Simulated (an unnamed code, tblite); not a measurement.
Complexes of Cu with 10 d electrons: gap (eV) at several levels, gas phase, relaxed structures; the unnamed code, xTB through tblite. Names give formal oxidation states. A dash marks a value that wasn't run or was left out as unsound. The structures are stationary points that may keep the symmetry of their start.

```csv
species,state,geometry,GFN1-xTB,GFN2-xTB,PBE-D4/def2-SVP,B3LYP-D4/6-31G,PBE0-D4/def2-SVP,PBE0-D4/def2-TZVP
Cu(CO)Br (CuCBrO),singlet,PBE0-D4/def2-SVP,2.46,1.65,2.80,–,4.65,4.82
Cu(IH)(CF3) (C4H4CuF3N2),singlet,PBE-D4/def2-SVP,2.19,1.96,2.83,4.55,5.04,5.18
Cu(THT)(NH2) (C4H10CuNS),singlet,PBE0-D4/def2-SVP,2.19,1.34,2.61,4.35,4.73,4.81
Cu(PH3)(SH) (CuPH4S),singlet,PBE-D4/def2-TZVP,3.09,1.97,3.08,4.55,4.98,4.89
Cu(NH3)(CN) (CH3CuN2),singlet,r2SCAN-D4/def2-SVP,4.62,4.54,3.92,–,6.15,6.14
Cu(P(NMe2)3)(SMe) (C7H21CuN3PS),singlet,r2SCAN-D4/def2-SVP,3.22,3.30,3.01,4.41,4.92,4.75
```

Question: Estimate the rows for Cu(CO)(OH) (CHCuO2) (singlet, PBE0-D4/def2-TZVP geometry); Cu(acnac)(AsMe3) (C8H17AsCuNO) (singlet, PBE-D4/def2-SVP geometry); Cu(CO)(NH2) (CH2CuNO) (singlet, B3LYP-D4/def2-SVP geometry).

Answer: 
```csv
species,state,geometry,GFN1-xTB,GFN2-xTB,PBE-D4/def2-SVP,B3LYP-D4/6-31G,PBE0-D4/def2-SVP,PBE0-D4/def2-TZVP
Cu(CO)(OH) (CHCuO2),singlet,PBE0-D4/def2-TZVP,2.08,2.07,2.54,4.37,4.61,4.93
Cu(acnac)(AsMe3) (C8H17AsCuNO),singlet,PBE-D4/def2-SVP,2.73,1.92,2.66,–,5.03,5.01
Cu(CO)(NH2) (CH2CuNO),singlet,B3LYP-D4/def2-SVP,1.60,1.41,1.79,3.41,3.57,3.78
```

Over the 6 species that have every level, the mean is 2.40 at GFN1-xTB, 2.01 at GFN2-xTB, 2.64 at PBE-D4/def2-SVP, 4.27 at B3LYP-D4/6-31G, 4.64 at PBE0-D4/def2-SVP, 4.72 at PBE0-D4/def2-TZVP. Orbital gaps grow with the share of exact exchange and aren't one observable across functionals.

Time and hardware: PBE-D4/def2-SVP relaxation in the unnamed code (2 runs, 14 to 29 atoms), 15 s to 2.6 min each on 4 threads. The hosts were shared with other jobs. The unnamed code was a development build.
